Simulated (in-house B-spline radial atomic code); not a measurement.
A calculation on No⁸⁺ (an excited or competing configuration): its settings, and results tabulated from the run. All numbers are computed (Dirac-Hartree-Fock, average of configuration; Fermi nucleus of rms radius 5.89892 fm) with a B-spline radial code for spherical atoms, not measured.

Command:
```bash
python run_scf.py task.json out
```
Settings (nuclear radius in fm, mass in u):
```
Z                102
configuration    [Xe] 4f14 5d9 5f8 6s2 6p6 7s1
hamiltonian      dirac
method           hf
spin_polarised   False
nucleus          fermi
rms_radius       5.89892
atomic_mass      259.101
speed_of_light   137.035999084
```

Output (hartree, bohr):
```
 radial grid: 68 intervals, B-splines of order 8, outer radius 28.1609 bohr

 iter        energy (Eh)    residual
    1      -36676.768464    2.65e+00
    2      -36707.749058    8.02e-01
    3      -36716.014348    2.28e-01
    4      -36716.668750    8.00e-02
    5      -36716.734077    2.22e-02
    6      -36716.742343    6.92e-03
    7      -36716.743263    3.48e-04
    8      -36716.743265    9.62e-05
    9      -36716.743265    1.85e-06
   10      -36716.743265    1.88e-07

 total energy                    -36716.74327
 kinetic                           47929.5755
 electron-nucleus                 -97059.5967
 electron-electron                 12413.2780

 first-order corrections (not in the total)
   Gaunt                            61.6789
   retardation                      -6.4057
   frequency dependence             -1.6586
   self-energy                      54.0235
   Uehling                         -16.0306
   Wichmann-Kroll                    0.9477
   recoil                            0.0415

 orbital      occ     eigenvalue          <r>       <r^2>       <1/r>       <r^4>       r_max    small
 1s1/2      2.000     -5532.4611    0.0116199 0.000192867     149.404 1.10823e-07    0.006638  1.63e-01
 2s1/2      2.000     -1088.6986    0.0478286   0.0027877     38.7694  1.4179e-05     0.04112  3.92e-02
 2p1/2      2.000     -1053.2151    0.0381066  0.00187169     38.8072 7.83324e-06     0.02837  3.95e-02
 2p3/2      4.000      -814.6611    0.0497627  0.00302304     25.6996 1.80522e-05     0.03866  3.18e-02
 3s1/2      2.000      -291.3317     0.125235    0.018131     13.9045 0.000503085      0.1169  1.37e-02
 3p1/2      2.000      -275.0234     0.116932   0.0161109     13.8232 0.000418608      0.1075  1.37e-02
 3p3/2      4.000      -218.1064     0.137671   0.0220866     10.3512 0.000766411      0.1275  1.14e-02
 3d3/2      4.000      -193.0432     0.118161   0.0163991     10.2321 0.000474633     0.09738  1.13e-02
 3d5/2      6.000      -182.3576     0.124082   0.0179567     9.61495 0.000558962      0.1026  1.07e-02
 4s1/2      2.000       -84.4936      0.26978   0.0823238     5.94995  0.00968328       0.259  5.14e-03
 4p1/2      2.000       -76.8377     0.266613   0.0810752      5.8432  0.00960705      0.2542  5.04e-03
 4p3/2      4.000       -61.0639      0.30473    0.105552     4.68715    0.016158      0.2913  4.23e-03
 4d3/2      4.000       -49.0780     0.298403    0.102594     4.50376   0.0160962      0.2781  3.99e-03
 4d5/2      6.000       -46.2959     0.309377    0.110045     4.28615   0.0184446      0.2884  3.79e-03
 5s1/2      2.000       -24.5000     0.546063    0.333147     2.69873      0.1541       0.525  1.79e-03
 5p1/2      2.000       -21.1783     0.560842    0.352966     2.59062    0.175772      0.5346  1.69e-03
 5p3/2      4.000       -16.9753      0.63607     0.45343     2.16193    0.289628      0.6054  1.39e-03
 4f5/2      6.000       -30.5276     0.291176    0.098269     4.04527   0.0165806        0.24  3.43e-03
 4f7/2      8.000       -29.7556     0.296363    0.101643     3.96403   0.0176666      0.2444  3.35e-03
 5d3/2      3.600       -12.0456     0.685845    0.532327     1.95944    0.415932      0.6366  1.19e-03
 5d5/2      5.400       -11.3967     0.709956    0.569981     1.87573    0.476289      0.6584  1.12e-03
 5f5/2      3.429        -5.7847     0.852477    0.839002     1.51181     1.13848      0.7383  7.63e-04
 5f7/2      4.571        -5.6674     0.867521    0.868631     1.48204     1.22025      0.7506  7.40e-04
 6s1/2      2.000        -7.6081      1.11305     1.37617     1.23102     2.61398       1.055  5.38e-04
 6p1/2      2.000        -6.3367      1.18341      1.5592     1.14849     3.38775       1.114  4.82e-04
 6p3/2      4.000        -5.3411      1.34713     2.01564     0.97298     5.62604       1.268  3.79e-04
 7s1/2      1.000        -3.2419      2.16247      5.1567    0.609693     35.4305       2.108  1.74e-04
```

Run time, properties included: 1.1 s on 1 thread of Intel(R) Xeon(R) 6975P-C (shared host).

For the Dirac Hamiltonian the kinetic term is c α·p + (β - 1)c².
